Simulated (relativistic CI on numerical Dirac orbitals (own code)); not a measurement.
## Line list: Electric-dipole lines, Mc⁴⁰⁺

Computed by Dirac-Coulomb-Breit CI, orbitals from a KLI potential per configuration, a model potential for QED, unscaled Slater integrals (own radial code, finite nucleus).

Configurations in the expansion (outside the closed core [Kr] 4d10): 4f14 5s2 5p6 5d7, 4f14 5s2 5p6 5d6 5f, 4f14 5s2 5p5 5d8, 4f14 5s2 5p4 5d9, 4f14 5s2 5p6 5d6 5g, 4f14 5s2 5p6 5d6 6s, 4f14 5s 5p6 5d8, 4f14 5s2 5p6 5d5 5f 6s, 4f14 5s2 5p6 5d6 6p, 4f14 5s2 5p6 5d5 6s2, 4f14 5p6 5d9, 4f14 5s2 5p6 5d5 5g 6s, 4f14 5s 5p5 5d9, 4f13 5s2 5p6 5d8, 4f14 5p6 5d8 6s. Levels of other configurations are missing.

```csv
λ vac (Å),Lower,Upper,A (s⁻¹),log gf,S velocity/length
41.522,4f14 5s2 5p6 5d7 2P_3/2 [2],4f14 5s2 5p6 5d6 5f 6G°_5/2 [199],1.24e+12,0.28,0.69
41.575,4f14 5s2 5p6 5d7 2P_3/2 [2],4f14 5s2 5p6 5d6 5f 2D°_5/2 [198],7.55e+12,1.07,0.69
41.603,4f14 5s2 5p6 5d7 2P_3/2 [2],4f14 5s2 5p6 5d6 5f 2P°_1/2 [197],9.33e+12,0.69,0.68
41.638,4f14 5s2 5p6 5d7 4F_9/2 [1],4f14 5s2 5p6 5d6 5f 4D°_7/2 [194],9.57e+12,1.30,0.69
41.639,4f14 5s2 5p6 5d7 4F_9/2 [1],4f14 5s2 5p6 5d6 5f 4F°_9/2 [193],1.03e+13,1.43,0.69
41.655,4f14 5s2 5p6 5d7 4F_9/2 [1],4f14 5s2 5p6 5d6 5f 4G°_11/2 [192],1.07e+13,1.52,0.69
41.655,4f14 5s2 5p6 5d7 2P_3/2 [2],4f14 5s2 5p6 5d6 5f 2P°_3/2 [196],8.13e+12,0.93,0.71
41.738,4f14 5s2 5p6 5d7 2P_3/2 [2],4f14 5s2 5p6 5d6 5f 4G°_5/2 [195],1.24e+12,0.29,0.70
50.382,4f14 5s2 5p6 5d7 4P_5/2 [7],4f14 5s2 5p6 5d6 5f 4D°_7/2 [185],1.02e+12,0.49,0.64
50.733,4f14 5s2 5p6 5d7 2H_11/2 [9],4f14 5s2 5p6 5d6 5f 4F°_9/2 [186],7.98e+11,0.49,0.62
50.815,4f14 5s2 5p6 5d7 2H_11/2 [9],4f14 5s2 5p6 5d6 5f 2I°_11/2 [183],7.73e+11,0.55,0.66
50.964,4f14 5s2 5p6 5d7 4F_9/2 [5],4f14 5s2 5p6 5d6 5f 2F°_7/2 [170],6.42e+11,0.30,0.63
51.214,4f14 5s2 5p6 5d7 4F_7/2 [4],4f14 5s2 5p6 5d6 5f 2G°_9/2 [158],3.92e+11,0.19,0.66
51.242,4f14 5s2 5p6 5d7 4F_9/2 [5],4f14 5s2 5p6 5d6 5f 4H°_11/2 [164],5.16e+11,0.39,0.66
51.392,4f14 5s2 5p6 5d7 2H_11/2 [9],4f14 5s2 5p6 5d6 5f 2K°_13/2 [174],7.42e+11,0.61,0.64
51.460,4f14 5s2 5p6 5d7 4F_9/2 [1],4f14 5s2 5p6 5d6 5f 4G°_11/2 [47],6.92e+11,0.52,0.65
51.468,4f14 5s2 5p6 5d7 2D_5/2 [3],4f14 5s2 5p6 5d6 5f 4F°_7/2 [54],6.42e+11,0.31,0.66
51.685,4f14 5s2 5p6 5d7 2P_3/2 [2],4f14 5s2 5p6 5d6 5f 2F°_5/2 [50],5.08e+11,0.09,0.66
51.898,4f14 5s2 5p6 5d7 4F_9/2 [1],4f14 5s2 5p6 5d6 5f 2G°_9/2 [46],6.19e+11,0.40,0.64
52.390,4f14 5s2 5p6 5d7 4F_9/2 [1],4f14 5s2 5p5 5d8 4D°_7/2 [44],5.85e+11,0.28,0.61
```

Terms are leading LS components. Brackets give the number of a level in order of energy, since labels repeat. The list gives strong lines, with weight on those to low levels, among the lowest 200 of 2980 levels, so that lines to higher ones, which can be the strongest, are missing. Levels whose partners in the same complex of configurations lie outside the list can be far off, and so can their lines. Rates are taken at the computed energies, electric ones in the length gauge. A velocity-to-length ratio far from 1 marks an uncertain rate.

At this charge energies of transitions that change n are usually good to better than 1 %, and those within a shell (Δn = 0) to a few per cent. Terms inside the open d or f shell come out 10 to 20 % too wide with unscaled integrals.

LS names give the leading component of a level, which can be under half, so a name can repeat, a term be missing and a line seem to break the LS rules.

The calculation behind this took 3.8 s of wall time on one thread (processor not recorded).
